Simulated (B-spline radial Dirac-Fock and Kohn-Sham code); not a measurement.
Binding energies of Fm

System: the Fm atom, [Rn] 5f12 7s2; nuclear rms radius 5.8852 fm (A = 257).

The run's input, task.json:

```json
{"items": [{
  "Z": 100,
  "q": 0,
  "cfg": [[1, 0, 2], [2, 0, 2], [2, 1, 6], [3, 0, 2], [3, 1, 6], [3, 2, 10], [4, 0, 2], [4, 1, 6], [4, 2, 10], [4, 3, 14], [5, 0, 2], [5, 1, 6], [5, 2, 10], [5, 3, 12], [6, 0, 2], [6, 1, 6], [7, 0, 2]],
  "A": 257,
  "rrms": 5.8852,
  "do": ["binding"],
  "screen": [6, 2]
}]}
```

Command: `python xray_run.py task.json out`

Level of theory: ΔSCF Dirac-Fock with Breit, self-energy and vacuum polarisation, finite nucleus, configuration average; an atomic code on a B-spline grid. Electron correlation is not included. Energies are counted from the vacuum level. Subshells whose hole state is unreliable or did not converge are left out.

All terms are in eV, carry their sign (relaxation lowers the binding energy) and add up to the binding energy; ⟨r⟩ is the mean radius of the orbital in the initial state.

```
subshell  −ε (Koopmans)  relaxation    Breit  self-energy  vacuum polarisation  binding energy  ⟨r⟩ (bohr)
      1s       143031.4     -116.75  -645.20      -483.80               137.63        141923.3       0.012
      2s        27804.3      -71.35   -83.86       -84.07                23.44         27588.5       0.049
   2p1/2        26869.5      -77.86  -139.10       -11.23                 3.76         26645.1       0.040
   2p3/2        21017.6      -69.88   -68.81        -7.85                -0.66         20870.4       0.051
      3s         7292.9      -42.69   -17.24       -19.76                 5.57          7218.7       0.129
   3p1/2         6864.7      -44.55   -28.90        -3.19                 1.00          6789.1       0.121
   3p3/2         5474.9      -40.12   -13.36        -2.17                -0.21          5419.0       0.141
   3d3/2         4814.1      -44.19   -12.38         1.14                -0.24          4758.5       0.121
   3d5/2         4548.9      -42.80    -8.23         0.49                -0.22          4498.1       0.127
      4s         1993.2      -22.52    -4.19        -5.42                 1.54          1962.6       0.279
   4p1/2         1793.6      -22.81    -7.13        -0.78                 0.26          1763.1       0.276
   4p3/2         1412.0      -20.44    -2.81        -0.51                -0.07          1388.2       0.314
   4d3/2         1098.3      -20.92    -2.24         0.35                -0.08          1075.4       0.308
   4d5/2         1030.1      -20.25    -1.21         0.19                -0.07          1008.8       0.318
      5s          474.2      -11.06    -1.01        -1.43                 0.41           461.1       0.572
   5p1/2          389.9      -10.73    -1.68        -0.16                 0.06           377.4       0.589
   5p3/2          292.0       -9.19    -0.54        -0.09                -0.03           282.2       0.668
   5d3/2          166.6       -8.21    -0.32         0.11                -0.03           158.2       0.733
   5d5/2          151.6       -7.73    -0.10         0.07                -0.02           143.9       0.761
      5f          12.51       -4.80     0.11         0.06                -0.01            7.88       1.119
      6s          71.69       -3.16    -0.18        -0.27                 0.08           68.16       1.275
   6p1/2          44.26       -2.83    -0.26        -0.01                 0.00           41.16       1.411
   6p3/2          27.96       -1.99    -0.05         0.01                -0.01           25.91       1.699
      7s           5.55       -0.21    -0.01        -0.01                 0.00            5.33       4.132
```

For the deepest level, K (1s), the Breit terms make up -0.455 % of the binding energy, QED -0.244 % and orbital relaxation -0.082 %.

Spin-orbit splittings: 2p 5774.7 eV, 3p 1370.0 eV, 3d 260.3 eV, 4p 375.0 eV, 4d 66.60 eV, 5p 95.17 eV, 5d 14.30 eV.

Going to the tabulated ground configuration of the next ion removes an electron from Q1 (7s), computed at 5.33 eV. NIST lists 6.5 ± 0.07 eV as the ionisation energy of this species (semi-empirical), +1.17 eV from the computed value. Where a p, d or f shell is open in either ion the computed value averages over both j values and all terms, while the table refers to the lowest levels; that difference holds spin-orbit splitting (largest in heavy or highly charged ions), term energies where several electrons share open shells, and correlation, and it can reach 10 % or more.
